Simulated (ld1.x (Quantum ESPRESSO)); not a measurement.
## Cutoff test, Po (Z = 84), ultrasoft

polonium (Po), ultrasoft, made with ld1.x (Quantum ESPRESSO) 7.5 (LDA (PZ), scalar-relativistic). Core [Xe] 4f14, reference 5d10 6s2 6p4. Waves: 6s (bound): rcut 1.50, rcutus 1.90 bohr; 6s channel at -0.45 Ry: rcut 1.50, rcutus 1.90 bohr; 6p (bound): rcut 1.60, rcutus 1.95 bohr; 6p channel at 0.75 Ry: rcut 1.60, rcutus 1.95 bohr; 5d (bound): rcut 0.90, rcutus 1.15 bohr; 5d channel at -2.05 Ry: rcut 0.90, rcutus 1.15 bohr. Local part: all-electron potential smoothed inside 1.65 bohr (lloc = -1). Core correction: Bessel-smoothed model core, default radius (core density twice the valence density). Augmentation charge: built from norm-conserving waves at rcut, not smoothed further.

The pseudo-atom Hamiltonian at the reference potential is diagonalised in spherical Bessel functions j_l(qr) that vanish at 20 bohr, with q² up to the cutoff. All-electron valence levels (Ry): 6s -1.2640, 6p -0.4275, 5d -2.4497.

Problem. How do the lowest levels (Ry) of each channel move with the cutoff, and are there ghosts?

Solution.

| cutoff (Ry) | s #1 | s #2 | p #1 | p #2 | d #1 | d #2 | f #1 | Σ f·Δε (mRy) |
| --- | --- | --- | --- | --- | --- | --- | --- | --- |
| 8 | -1.2580 | -0.0504 | -0.4227 | 0.0268 | -0.3444 | 0.0655 | 0.1125 | 21085.9 |
| 15 | -1.2642 | -0.0510 | -0.4271 | 0.0267 | -1.0115 | 0.0607 | 0.1124 | 14385.8 |
| 30 | -3.7555 | -1.2639 | -1.3506 | -0.4275 | -1.9968 | 0.0567 | 0.1124 | 4531.4 |
| 45 | -4.2897 | -1.2640 | -1.5095 | -0.4275 | -2.3486 | 0.0553 | 0.1124 | 1013.1 |
| 60 | -4.3232 | -1.2640 | -1.5226 | -0.4275 | -2.4345 | 0.0550 | 0.1124 | 154.2 |
| 90 | -4.3275 | -1.2640 | -1.5251 | -0.4275 | -2.4493 | 0.0549 | 0.1124 | 6.1 |
| 140 | -4.3276 | -1.2640 | -1.5251 | -0.4275 | -2.4497 | 0.0549 | 0.1124 | 1.4 |
| 200 | -4.3276 | -1.2641 | -1.5251 | -0.4275 | -2.4498 | 0.0549 | 0.1124 | 0.5 |
| 400 | -4.3276 | -1.2641 | -1.5251 | -0.4275 | -2.4499 | 0.0549 | 0.1124 | 0.0 |

Result: ghost states, extra bound levels that the all-electron valence spectrum of the same l lacks: s at -58.9 eV, p at -20.8 eV (a true bound ghost makes a file unfit for plane-wave use); 10 mRy is reached at 90 Ry and 1 mRy at 160 Ry.

Time and hardware: the run behind this needed 3 s of wall time on one thread (processor not recorded).
